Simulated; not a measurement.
The numbers below are computed, except where a source is named.
All-electron atom: Tc IV in [Ar] 3d10 4s1.75 4p6 4d4 4f0.25 (fractional occupations, a model configuration). Level of theory: scalar-relativistic Kohn-Sham, exchange-only r2SCAN, spin-polarised, spherical densities, finite nucleus; open shells are filled with parallel spins first (spin-orbit coupling, left out, can overturn this in heavy ions); meta-GGA in the generalised Kohn-Sham scheme; Fermi nuclear charge, rms radius 4.4112 fm (a radial shooting solver on a logarithmic mesh with Libxc functionals).

Normalised radial functions P(r) = r R(r), r in bohr:

r,4p down
0.003852,0.0061
0.004485,0.0080
0.005221,0.0105
0.006029,0.0135
0.007019,0.0177
0.008106,0.0227
0.009437,0.0295
0.01099,0.0383
0.01269,0.0487
0.01477,0.0624
0.0172,0.0794
0.01986,0.0990
0.02312,0.1238
0.02691,0.1530
0.03108,0.1846
0.03618,0.2213
0.04212,0.2602
0.04865,0.2966
0.05664,0.3307
0.06593,0.3552
0.07614,0.3634
0.08864,0.3490
0.1032,0.3035
0.1192,0.2268
0.1387,0.1093
0.1602,-0.0321
0.1865,-0.2002
0.2172,-0.3653
0.2508,-0.4914
0.292,-0.5610
0.3399,-0.5378
0.3925,-0.4165
0.457,-0.1888
0.532,0.1134
0.6144,0.4270
0.7153,0.7333
0.8327,0.9575
0.9616,1.0584
1.119,1.0405
1.303,0.9141
1.505,0.7317
1.752,0.5200
2.04,0.3292
2.356,0.1904
2.743,0.0934
3.167,0.0413
3.687,0.0147
4.293,0.0043
4.957,0.0011
5.771,0.0002
6.719,0.0000
7.759,0.0000
9.033,0.0000
10.52,0.0000
12.14,0.0000
14.14,0.0000

4p down: eigenvalue -74.790 eV, 2 radial nodes at r = 0.155, 0.504 bohr, <r> = 1.15 bohr, 90 % of the charge inside 1.69 bohr.

Cost: the calculation behind this took 0.21 s of wall time on one thread (processor not recorded).
